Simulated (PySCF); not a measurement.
Bonds: Co1-C2, Co1-C3, Co1-C4, Co1-C5, Co1-C6, Co1-As12, Co1-As16, C2-C3, C2-C6, C3-C4, C4-C5, C5-C6. C2 carries H7; C3 carries H8; C4 carries H9; C5 carries H10; C6 carries H11; As12 carries H13, H14, H15; As16 carries H17, H18, H19.

Geometry: PBE0-D3(BJ)/def2-SVP; GIAO shifts from PySCF, gas phase, non-relativistic, averaged over equivalent atoms.

At B3LYP/pcSseg-1 (pcSseg-2 on Co) (295 basis functions):
| atoms | δ (ppm) |
| --- | --- |
| Co1 | -1539.2 |
| C2/C3/C4/C5/C6 | 80.3 |
| H7/H8/H9/H10/H11 | 4.00 |
| H13/H14/H15/H17/H18/H19 | 3.93 |
| As12/As16 | 441.9 |

δ = σ(ref) − σ, references computed at the same level: 59Co (σ = -6330.60 ppm) vs [Co(CN)6]3-; TMS for 13C (σ = 179.24 ppm), 1H (σ = 31.38 ppm); AsH3 for 75As (σ = 1863.78 ppm).

Estimate the result of repeating the calculation with PBE0/pcSseg-1 (pcSseg-2 on Co).

Answers


```csv
atoms,δ at PBE0/pcSseg-1 (pcSseg-2 on Co),change
Co1,-1516.4,+22.8
C2/C3/C4/C5/C6,78.8,-1.5
H7/H8/H9/H10/H11,4.02,+0.02
H13/H14/H15/H17/H18/H19,3.83,-0.10
As12/As16,450.5,+8.6
```

Shifts are taken against calculated references (same method and geometry level): 59Co (-6792.94 ppm) vs [Co(CN)6]3-; 13C (184.41 ppm), 1H (31.27 ppm) vs TMS; 75As (1910.42 ppm) vs AsH3.

The largest change is at Co1 (Co bonded to 5 C, 2 As). Cost: 295 basis functions.

Relativistic effects, spin–orbit coupling among them, are left out; they matter for As and for the light atoms bonded to it. The averaged C atoms aren't alike in the static structure (σ from 92 to 107 ppm); the average presumes fast exchange among these sites.

Wall time of the runs with 19 atoms in the input: PBE0/pcSseg-1 Co:pcSseg-2 NMR shielding, 53 s; B3LYP/pcSseg-1 Co:pcSseg-2 NMR shielding, 65 s. They ran on 2 threads of AMD EPYC 9R45. The times give a sense of scale, and aren't a controlled comparison. The hosts were shared with other jobs, which can slow a run.
